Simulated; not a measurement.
Effect of the nuclear size on the astatine ion At+, [Hg] 6p4. Method: Dirac Kohn-Sham, relativistic LDA (MacDonald-Vosko exchange, VWN5 correlation), spin-unpolarised, spherical densities, finite nucleus; open shells fill j = l - 1/2 first; Fermi nuclear charge, rms radius 5.5391 fm; computed with a radial shooting solver on a logarithmic mesh with Libxc functionals. The rms radius is varied about that value; shifts are against it.

rms radius (fm),total energy shift (eV),density at nucleus (e/bohr^3),1s1/2 shift (meV),2s1/2 shift (meV),5p1/2 shift (meV),6s1/2 shift (meV),6p1/2 shift (meV),6p3/2 shift (meV),7s1/2 (empty) shift (meV)
4.7249,-47.5,3.714e+06,-18700,-2920,0.231,-5.50,0.371,0.615,-0.828
5.2511,-17.3,3.534e+06,-6790,-1060,0.082,-2.00,0.135,0.223,-0.301
5.5391,0,3.446e+06,0.000,0.000,0.000,0.000,0.000,0.000,0.000
5.7053,10.2,3.399e+06,4000,627,-0.048,1.18,-0.079,-0.132,0.177
6.6691,72.4,3.157e+06,28400,4450,-0.328,8.37,-0.563,-0.936,1.26

Slopes of the eigenvalues against <r^2> in GHz/fm^2, as finite differences over the two radii next to the reference (eigenvalue slopes, not the field-shift constants of lines): 1s1/2 524000, 2s1/2 82100, 5p1/2 -6.33, 6s1/2 154, 6p1/2 -10.4, 6p3/2 -17.3, 7s1/2 (empty) 23.2.

Time and hardware: 5 timed runs behind this took 0.19 to 0.23 s of wall time each (median 0.19 s), on one thread (processor not recorded).
